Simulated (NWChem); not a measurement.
Molecule: InH5O; SMILES of its parts O.[InH3]

```xyz
7

In    -0.0059    -0.3973     0.0000
H      0.9010    -0.4142     1.5053
H      0.9010    -0.4142    -1.5053
H     -1.7127    -0.7527     0.0000
O     -0.0861     2.0485     0.0000
H      0.4434     2.3303     0.7713
H      0.4434     2.3303    -0.7713
```
Atoms are numbered in this order, from 1.

Computed with NWChem. Medium grid unless said otherwise, to which SCAN and Minnesota functionals are sensitive. Structure relaxed at the PBE-D3(BJ)/def2-SVP level. def2 effective core potentials on In; no spin-orbit coupling. Hybrids' shares of exact exchange are those that their runs print; pure functionals count as 0. The functionals differ in more than this share.

```
row              share of exact exchange  orbital gap (eV)
---------------  -----------------------  ----------------
PBE/def2-SVP                        0.00              4.84
revPBE/def2-SVP                     0.00              4.91
B3LYP/def2-SVP                      0.20              6.34
PBE0/def2-SVP                       0.25              6.83
MPW1K/def2-SVP                      0.43          withheld
M06-2X/def2-SVP                     0.54              8.46
```

Q: Fit a straight line of the last column on the one before it, predict the withheld value, and compare with the run.

A: 
1. Means of the 5 shown rows: x = 0.198, y = 6.276. Slope Σ(x − x̄)(y − ȳ)/Σ(x − x̄)² = 1.331/0.1981 = 6.718; intercept 4.946.
2. The shown rows scatter about the line by 0.118 (root mean square); the largest residual is +0.20, at PBE0/def2-SVP.
3. At x = 0.43 (MPW1K/def2-SVP; inside the shown range) the line gives 7.83.
4. The run gives 8.27, +0.44 from the line, 3.7 times the scatter.
